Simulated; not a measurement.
A nudged elastic band was laid between two geometries of CH₁₀N₂OSi₂ (16 atoms, charge 0, multiplicity 1).

These are results of RKS PBE0-D4/def2-SVP, not measurements.

| Quantity | Value |
| --- | --- |
| movable images | 7 |
| climbing image | yes |
| spring | 5.0 eV/Å² |
| optimiser | quadratic models (default) |
| start path | through a guess of the saddle point |
| force threshold | 0.05 eV/Å |
| iteration limit | 42 |
| end points | relaxed |

First end point:

```xyz
16
Properties=species:S:1:pos:R:3
N 2.527 -1.117 -1.233
C 1.942 0.046 -0.568
Si 0.358 -0.402 0.362
O -0.604 -1.276 -0.702
Si -1.171 1.305 0.907
N -2.672 0.484 0.459
H 1.817 -1.572 -1.808
H 2.811 -1.813 -0.545
H 2.686 0.503 0.106
H 1.718 0.818 -1.325
H 0.734 -1.257 1.539
H -1.506 -0.908 -0.699
H -1.138 1.858 2.303
H -1.059 2.464 -0.034
H -3.454 1.066 0.173
H -3.012 -0.221 1.110
```

Last end point:

```xyz
16
Properties=species:S:1:pos:R:3
N 2.328 -1.098 -1.393
C 1.694 0.080 -0.801
Si 0.472 -0.393 0.564
O -0.534 -1.590 -0.052
Si -1.168 1.183 1.180
N -2.471 0.628 0.121
H 1.608 -1.767 -1.667
H 2.897 -1.578 -0.697
H 2.470 0.767 -0.419
H 1.175 0.645 -1.596
H 1.259 -0.942 1.714
H -1.449 -1.257 -0.080
H -1.674 0.981 2.573
H -0.812 2.635 1.037
H -2.394 0.876 -0.863
H -3.425 0.806 0.426
```

(1) What changes between the two ends?

(2) What energy profile does the band end with?

(3) What is the geometry of the highest image?

(4) What are the harmonic wavenumbers there?

The band took 11 iterations and of the order of 11 core-minutes.

Results:

(1) No bond is made or broken. The dihedral H13–Si5–N6–H15 goes from 81 to 167°.

(2) The run converged. The highest image is number 4 of 0 to 8, 0.8 kcal/mol above the first end and 0.7 kcal/mol above the last; the last end lies 0.1 kcal/mol above the first. A vibrational analysis at the climbing image gives one clearly imaginary mode, 164i cm⁻¹: a first-order saddle point.

| image | path coordinate (Å) | energy (kcal/mol) | dihedral H13–Si5–N6–H15 (°) |
| --- | --- | --- | --- |
| 0 | 0.00 | 0.0 | 81 |
| 1 | 0.40 | 0.1 | 84 |
| 2 | 0.81 | 0.2 | 91 |
| 3 | 1.21 | 0.6 | 105 |
| 4 | 1.61 | 0.8 | 123 |
| 5 | 2.03 | 0.7 | 141 |
| 6 | 2.46 | 0.4 | 155 |
| 7 | 2.88 | 0.2 | 163 |
| 8 | 3.30 | 0.1 | 167 |

(3) 
```xyz
16
Properties=species:S:1:pos:R:3:forces:R:3
N 2.466 -1.084 -1.340 0.00 0.01 0.00
C 1.855 0.071 -0.681 -0.01 0.00 -0.01
Si 0.425 -0.432 0.449 -0.04 0.00 0.03
O -0.600 -1.428 -0.428 0.01 -0.01 -0.02
Si -1.156 1.212 1.071 0.04 0.01 0.01
N -2.604 0.540 0.291 0.01 -0.01 -0.02
H 1.740 -1.633 -1.799 0.00 -0.01 0.00
H 2.883 -1.703 -0.646 0.00 -0.01 -0.01
H 2.626 0.628 -0.120 0.00 0.01 0.00
H 1.489 0.772 -1.452 0.01 0.00 0.01
H 0.995 -1.182 1.617 0.02 0.00 0.00
H -1.498 -1.040 -0.413 -0.01 0.01 0.01
H -1.398 1.357 2.542 0.00 0.00 0.00
H -0.883 2.576 0.510 -0.01 -0.01 0.00
H -3.008 1.087 -0.464 -0.01 0.01 0.00
H -3.353 0.238 0.908 0.00 -0.01 0.00
```

(4) 164i, 54, 71, 104, 189, 203, 265, 305, 321, 404, 466, 564, 630, 652, 698, 713, 765, 775, 831, 861, 893, 899, 919, 931, 1080, 1092, 1106, 1261, 1370, 1419, 1549, 1640, 2179, 2195, 2207, 3046, 3106, 3522, 3583, 3606, 3611, 3677 cm⁻¹.

Run time: 5.6 min on 2 threads of Arm Neoverse V2, with other jobs on the host, peak memory 0.41 GiB.
